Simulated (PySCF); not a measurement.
A side-by-side comparison of computed properties.

First species: C₃H₅F₃O.
Z-matrix (Å and degrees, PBE0-D3(BJ)/def2-SVP geometry), rows numbered from 1:
```
C 
C   1  1.5052
O   2  1.4285  1  107.88
C   3  1.3322  2  116.77  1  -178.09
F   4  1.3389  3  112.49  2   -59.07
F   4  1.3400  3  112.50  2    61.11
F   4  1.3195  3  108.58  2  -178.91
H   1  1.0995  2  110.75  3    60.44
H   1  1.0995  2  109.95  3  -179.70
H   1  1.0995  2  110.77  3   -59.82
H   2  1.1025  1  111.44  3   119.55
H   2  1.1023  1  111.39  3  -119.61
```

Second species: CF3CH(OH)CH3, C3H5F3O.
Z-matrix (Å and degrees, PBE0-D3(BJ)/def2-SVP geometry), rows numbered from 1:
```
C 
C   1  1.5108
O   2  1.3960  1  108.75
C   2  1.5238  1  111.73  3  -121.34
F   4  1.3354  2  111.17  1   -67.18
F   4  1.3442  2  109.74  1   173.91
F   4  1.3305  2  112.79  1    54.26
H   1  1.0984  2  111.02  3   179.14
H   1  1.0980  2  109.30  3   -60.57
H   1  1.0990  2  109.70  3    58.33
H   2  1.1092  1  109.71  3   122.77
H   3  0.9639  2  108.35  1   179.28
```

Levels: CAM-B3LYP/def2-SVPD for dipole moment, HOMO energy, LUMO energy, HOMO–LUMO gap, static isotropic polarisability and electronic spatial extent ⟨r²⟩ about the centre of nuclear charge; TDDFT CAM-B3LYP/def2-SVPD for lowest singlet excitation; TDA CAM-B3LYP/def2-SVPD for lowest triplet excitation (Tamm–Dancoff); ΔSCF CAM-B3LYP/def2-SVPD for vertical ionisation energy; PBE0-D3(BJ)/def2-SVP for rotational constant A and rotational constant C. Geometries: PBE0-D3(BJ)/def2-SVP. Each structure is a single optimised conformer of the isolated species, non-relativistic unless stated. Electronic properties by PySCF.

Dipoles, sizes and rotational constants follow the conformer. The torsions of the flexible species, by atom-mapped SMILES:
- `[CH3:1][CH2:2][O:3][C:4]([F:5])([F:6])[F:7]`: C1–C2–O3–C4 -178°, C2–O3–C4–F5 -59°
- `[CH3:1][C@H:2]([OH:3])[C:4]([F:5])([F:6])[F:7]`: C1–C2–C4–F5 -67°, H–O3–C2–C1 179°

Question: Which of the two has the higher HOMO–LUMO gap, and by how much?

Answer: The first: 12.01 eV against 11.34 eV, a difference of 0.67 eV.

Question: Which of the two has the higher ⟨r²⟩, and by how much?

Answer: The first: 788 bohr² against 666 bohr², a difference of 122 bohr².

Question: Which has the higher HOMO energy?

Answer: The second: -10.33 eV against -10.81 eV, a difference of 0.48 eV.

Question: Which has the higher LUMO energy?

Answer: The first: 1.20 eV against 1.01 eV, a difference of 0.19 eV.

Question: Which of the two has the higher S1 energy, and by how much?

Answer: The first: 8.88 eV against 7.75 eV, a difference of 1.13 eV.

Question: Which has the higher vertical ionisation energy?

Answer: The first: 11.86 eV against 11.46 eV, a difference of 0.40 eV.

Question: Which of the two has the higher rotational constant C, and by how much?

Answer: The second: 1.988 GHz against 1.618 GHz, a difference of 0.370 GHz.

Question: Which has the higher dipole moment?

Answer: The first: 2.74 D against 1.69 D, a difference of 1.05 D.

On the first: The dipole equals about 9.1 × 10⁻³⁰ C·m (1 D = 3.33564 × 10⁻³⁰ C·m). The ΔSCF ionisation energy exceeds −ε(HOMO) by 1.05 eV with CAM-B3LYP.

On the second: The ΔSCF ionisation energy exceeds −ε(HOMO) by 1.13 eV with CAM-B3LYP.

Wall times with 12 atoms in the input: PBE0-D3(BJ)/def2-SVP geometry optimisation (2 runs), 40 to 54 s each; TDDFT CAM-B3LYP/def2-SVPD (2 runs), 47 to 87 s each. They ran on one thread of Intel Xeon Platinum 8488C (where recorded). Each time covers all that its run computed. Some hosts were shared, so the times are rough.
